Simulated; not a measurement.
Consider the cleavage of the Si–B bond: `OB([SiH3])OCF` + `CO[AsH2]` → `CO[AsH][SiH3]` + `OBOCF`.

Program: an electronic-structure code. Geometries: PBE0-D4/def2-TZVP. ΔE: electronic, gas phase. CBS: MP2 limit from def2 TZ/QZ plus the TZ coupled-cluster correction, frozen cores. DFT in def2-TZVPP. B3LYP here is the variant with VWN-RPA as its local correlation; programs differ in this. For As outer-core shells are correlated without core-valence functions, which leaves a few kJ/mol of doubt a bond. Scalar relativity is left out up to krypton. Each species was taken in one conformer, which may not be the lowest.

| level | ΔE (kJ/mol) | difference from CCSD(T)/CBS |
| --- | --- | --- |
| PBE0-D4 | -47.1 | 0.2 |
| B3LYP-D4 | -47.4 | -0.1 |
| ωB97X-V | -42.7 | 4.6 |
| ωB97M-V | -46.1 | 1.2 |
| PBE0 | -47.4 | -0.1 |
| B3LYP | -48.1 | -0.8 |
| HF/def2-TZVPP | -51.3 | -4.0 |
| MP2/def2-TZVPP | -51.3 | -4.0 |
| SCS-MP2/def2-TZVPP | -49.5 | -2.2 |
| CCSD/def2-TZVPP | -45.3 | 2.0 |
| CCSD(T)/def2-TZVPP | -44.3 | 3.0 |
| HF/def2-QZVPP | -51.6 | -4.3 |
| MP2/def2-QZVPP | -53.1 | -5.8 |
| SCS-MP2/def2-QZVPP | -51.1 | -3.8 |
| MP2/CBS(def2) | -54.3 | -7.0 |
| CCSD/CBS(def2) | -48.3 | -1.0 |
| CCSD(T)/CBS | -47.3 | 0 |

Largest T1 diagnostic among the species: 0.013.

CCSD(T)/CBS has its own doubt, a few kJ/mol and more with outer-core shells, so smaller differences from it don't rank the levels.

Wall times of runs on species here (8 to 12 atoms): PBE0-D4/def2-TZVPP single point (4 runs), 2.4 to 8 s each on 2 to 4 threads; PBE0-D4/def2-TZVP vibrational analysis (3 runs), 78 s to 13 min each on 2 threads. They ran on Arm Neoverse V2 or Intel Xeon Platinum 8259CL (where recorded). Some hosts were shared, and the program was a development build.
